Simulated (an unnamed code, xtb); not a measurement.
## CHAlCuP: which of two structures lies lower

We compare X, a singlet given by its coordinates, with Y, `[Cu][Al]1[CH]=[P]1`, a singlet. Both are isolated molecules in the gas phase, relaxed with r2SCAN-D4/def2-SVP.

X (Å):

```yaml
atoms:
  - { symbol: C, position_ang: [-0.9141, 0.6512, -1.0612] }
  - { symbol: Al, position_ang: [-0.3219, 1.2409, 0.7400] }
  - { symbol: Cu, position_ang: [0.7644, -0.8184, 0.9482] }
  - { symbol: P, position_ang: [-0.1961, -0.8709, -1.0789] }
  - { symbol: H, position_ang: [-1.5083, 1.0461, -1.8963] }
```

Close contacts (Å): C1–Al2 1.99, C1–P4 1.68, Al2–Cu3 2.34, Cu3–P4 2.24, C1–H5 1.10.

Y (Å):

| atom | x (Å) | y (Å) | z (Å) |
| --- | --- | --- | --- |
| C | -2.8554 | 0.9967 | 1.1370 |
| Al | -3.9173 | -0.5335 | 1.4718 |
| Cu | -4.7647 | -2.1071 | 2.8124 |
| P | -3.4943 | 0.6572 | -0.4288 |
| H | -2.1755 | 1.8242 | 1.3855 |

Quicker runs give these differences E(Y) − E(X): GFN2-xTB +0.037 eV; HF/STO-3G +1.275 eV (at GFN2-xTB geometries); r2SCAN-D4/def2-SVP//GFN2-xTB +0.649 eV.

**Question.** Estimate E(Y) − E(X) at the level CCSD(T)/def2-TZVP.

**Answer.** Calculated at CCSD(T)/def2-TZVP: E(Y) − E(X) = +0.371 eV, so structure X lies lower.

Level by level:

```json
{"level": "GFN2-xTB", "geometry": "GFN2-xTB", "E(Y) − E(X) (eV)": "+0.037", "departure from the last row (eV)": "−0.334", "job, with rough time for the two": "optimisation"}
{"level": "HF/STO-3G", "geometry": "GFN2-xTB", "E(Y) − E(X) (eV)": "+1.275", "departure from the last row (eV)": "+0.904", "job, with rough time for the two": "single point, 4.9 s"}
{"level": "r2SCAN-D4/def2-SVP//GFN2-xTB", "geometry": "GFN2-xTB", "E(Y) − E(X) (eV)": "+0.649", "departure from the last row (eV)": "+0.278", "job, with rough time for the two": "single point, 4 s"}
{"level": "r2SCAN-D4/def2-SVP", "geometry": "r2SCAN-D4/def2-SVP", "E(Y) − E(X) (eV)": "+0.618", "departure from the last row (eV)": "+0.247", "job, with rough time for the two": "optimisation, 34 s"}
{"level": "HF/def2-TZVP", "geometry": "r2SCAN-D4/def2-SVP", "E(Y) − E(X) (eV)": "−0.148", "departure from the last row (eV)": "−0.519", "job, with rough time for the two": "part of the CCSD(T) run"}
{"level": "MP2/def2-TZVP", "geometry": "r2SCAN-D4/def2-SVP", "E(Y) − E(X) (eV)": "+0.445", "departure from the last row (eV)": "+0.074", "job, with rough time for the two": "part of the CCSD(T) run"}
{"level": "CCSD(T)/def2-TZVP", "geometry": "r2SCAN-D4/def2-SVP", "E(Y) − E(X) (eV)": "+0.371", "departure from the last row (eV)": "", "job, with rough time for the two": "single point, 1.8 min"}
```

HF/def2-TZVP puts the two in the other order. The largest departure from CCSD(T)/def2-TZVP is that of HF/STO-3G, 0.904 eV.

With harmonic frequencies from r2SCAN-D4/def2-SVP (ideal gas, rigid rotor, one conformer each, 298.15 K, 1 atm): the zero-point term adds 0.000 eV; ΔH is +0.376 and ΔG +0.347 eV.

The T1 diagnostic of structures X and Y is large, so the coupled-cluster value is less sure. The correlated steps freeze 16 core orbitals; the last core shell of Cu is correlated, in a basis made for valence electrons. Codes used: unnamed code, xtb 6.7.1; the last row on 2 threads of Arm Neoverse V1 on a shared host.
